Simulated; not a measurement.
Au2+, 77 electrons, occupied as [Kr] 4d10 4f14 5s2 5p5.5 5d9 6s0.5 (fractional occupations, a model configuration). Calculated with a radial shooting solver on a logarithmic mesh with Libxc functionals: scalar-relativistic Kohn-Sham, BP86, spin-polarised, spherical densities, point nucleus; open shells are filled with parallel spins first (spin-orbit coupling, left out, can overturn this in heavy ions).

Local quantities along the radius. ELF = 1/(1 + alpha^2) is the electron localisation function; alpha = (tau - tau_W)/tau_unif compares the Pauli kinetic energy density with that of the uniform gas (summed over spins); -r V(r) is the screened charge that the Kohn-Sham potential of spin up presents (atomic units); s = |grad rho|/(2 (3 pi^2)^(1/3) rho^(4/3)) is the reduced gradient. tau is taken from the large components.

r (bohr)	ELF	alpha	-r V(r)	s
0.0008641	1.000	0.02192	78.62	0.9807
0.001006	0.999	0.02266	78.54	0.9038
0.001171	0.999	0.02361	78.46	0.8379
0.001363	0.999	0.02480	78.36	0.7821
0.001587	0.999	0.02631	78.24	0.7351
0.001863	0.999	0.02833	78.09	0.6943
0.002168	0.999	0.03079	77.94	0.6631
0.002524	0.999	0.03395	77.75	0.6385
0.002939	0.999	0.03803	77.54	0.6201
0.003421	0.998	0.04338	77.29	0.6078
0.003983	0.997	0.05051	77.00	0.6012
0.004637	0.996	0.06020	76.68	0.6004
0.005398	0.995	0.07365	76.30	0.6052
0.006284	0.991	0.09278	75.86	0.6159
0.007315	0.986	0.1207	75.37	0.6323
0.008516	0.974	0.1626	74.81	0.6541
0.009914	0.951	0.2270	74.17	0.6799
0.01163	0.900	0.3342	73.40	0.7078
0.01354	0.804	0.4939	72.57	0.7277
0.01577	0.653	0.7296	71.64	0.7278
0.01836	0.484	1.032	70.59	0.6897
0.02137	0.366	1.315	69.41	0.5998
0.02488	0.333	1.417	68.10	0.4717
0.02896	0.384	1.265	66.65	0.3529
0.03372	0.506	0.9885	65.06	0.2882
0.03925	0.640	0.7503	63.31	0.2854
0.04569	0.725	0.6165	61.38	0.3264
0.0532	0.739	0.5945	59.27	0.3897
0.06193	0.672	0.6981	56.96	0.4529
0.07209	0.524	0.9532	54.47	0.4804
0.0846	0.375	1.291	51.66	0.4198
0.09849	0.358	1.338	48.83	0.2925
0.1147	0.480	1.041	45.89	0.2122
0.1335	0.641	0.7486	42.82	0.2349
0.1554	0.716	0.6295	39.63	0.3260
0.1809	0.663	0.7131	36.34	0.4397
0.2106	0.459	1.086	33.00	0.5040
0.2452	0.287	1.577	29.61	0.3936
0.2854	0.347	1.373	26.32	0.1954
0.3323	0.567	0.8732	23.10	0.1629
0.3868	0.702	0.6509	19.98	0.2554
0.4503	0.703	0.6496	17.07	0.3852
0.5243	0.592	0.8310	14.47	0.5158
0.6152	0.401	1.223	12.08	0.5889
0.7162	0.314	1.478	10.13	0.5208
0.8338	0.402	1.220	8.486	0.4141
0.9707	0.566	0.8756	7.076	0.4115
1.13	0.640	0.7501	5.873	0.4947
1.315	0.608	0.8026	4.894	0.6161
1.531	0.513	0.9744	4.145	0.7604
1.783	0.396	1.234	3.602	0.9365
2.076	0.289	1.568	3.221	1.177
2.416	0.199	2.006	2.950	1.543
2.813	0.124	2.654	2.742	2.143
3.275	0.066	3.757	2.560	3.182
3.843	0.027	6.025	2.365	5.204
4.474	0.009	10.63	2.243	8.901
5.208	0.002	21.32	2.244	16.54
6.063	0.000	50.05	2.213	34.23

On this mesh the ELF has minima near r = 0.025, 0.098, 0.25, 0.72 bohr, which separate the shells, and maxima near 0.053 (0.74), 0.16 (0.72), 0.45 (0.70), 1.1 (0.64).

Timing: the calculation behind this needed 0.32 s of wall time on one thread of Arm Neoverse V2. The host was shared with other jobs.
